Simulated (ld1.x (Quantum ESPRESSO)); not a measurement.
## thulium (Tm) ultrasoft: all-electron and pseudo phase curves

| Quantity | Value |
| --- | --- |
| Element | thulium (Tm) |
| Generator | ld1.x (Quantum ESPRESSO) 7.5 |
| Type | ultrasoft |
| Functional | PBE |
| Relativity | fully relativistic |
| Frozen core | [Kr] 4d10 4f12 |
| Valence charge | 11 |
| Reference configuration | 5s2 5p6 5d1 6s1.75 6p0 (charge +0.25) |
| Partial waves | 5s (bound): rcut 1.70, rcutus 2.20 bohr; 6s (bound): rcut 1.70, rcutus 2.20 bohr; 5p (bound): rcut 2.10, rcutus 2.40 bohr; 6p (bound, empty): rcut 2.10, rcutus 2.40 bohr; 5d (bound): rcut 3.15, rcutus 3.30 bohr; 5d channel at 0.35 Ry: rcut 3.15, rcutus 3.30 bohr |
| Local potential | all-electron potential smoothed inside 3.15 bohr (lloc = -2) |
| Core correction | Bessel-smoothed model core, default radius (core density twice the valence density) |
| Augmentation charge | PSQ, inside the norm-conserving radii |

Open shells are filled in proportion to 2j + 1 (rel_dist='average').

The phase is arctan(r·u′/u) with u = r·R(r), unwrapped; energies in Ry, scanned from -6 to 5 Ry. A pole is an energy at which the radial function vanishes at the test radius. The pseudo phase is shifted by a multiple of π to meet the all-electron one at the reference energy, and phase errors are pseudo minus all-electron; the curves can meet again beyond the range given. Levels narrower than the energy grid can be missing from the lists of poles.

Question: For each channel, where are the poles, and over which energies does the pseudopotential scatter like the atom?

Answer:

```tsv
channel	radius (bohr)	reference energy (Ry)	poles, all-electron	poles, pseudo	unbroken range about the reference energy with phases within 0.05 rad	phase error 1 Ry above the reference energy (rad)
s	3.61	-0.42	-4.33, 0.53	-4.33, 0.53	below 2.3	+0.001
p1/2	3.61	-0.20	-2.65, 1.26	-2.65, 1.27	below 2.9	+0.001
p3/2	3.61	-0.17	-2.20, 1.51	-2.20, 1.52	below 3.2	+0.001
d3/2	3.61	-0.26	0.01, 3.12	0.01, 3.16	below 4.7	+0.000
d5/2	3.61	-0.24	0.06, 3.19	0.06, 3.25	below 4.7	+0.000
```

Phases in the d3/2 channel:

```tsv
E (Ry)	all-electron	pseudo
-6.00	1.456	1.456
-5.48	1.451	1.451
-4.96	1.444	1.444
-4.44	1.437	1.437
-3.92	1.428	1.428
-3.40	1.416	1.416
-2.88	1.402	1.402
-2.36	1.382	1.382
-1.84	1.353	1.353
-1.32	1.303	1.303
-0.80	1.173	1.173
-0.28	-0.773	-0.773
0.24	-1.716	-1.716
0.76	-1.985	-1.985
1.28	-3.109	-3.105
1.80	-4.362	-4.359
2.32	-4.587	-4.584
2.84	-4.678	-4.675
3.36	-4.739	-4.732
3.88	-4.795	-4.783
4.40	-4.871	-4.843
4.92	-5.040	-4.944
```

The calculation behind this needed 4.5 s (wall time) on one thread (processor not recorded).
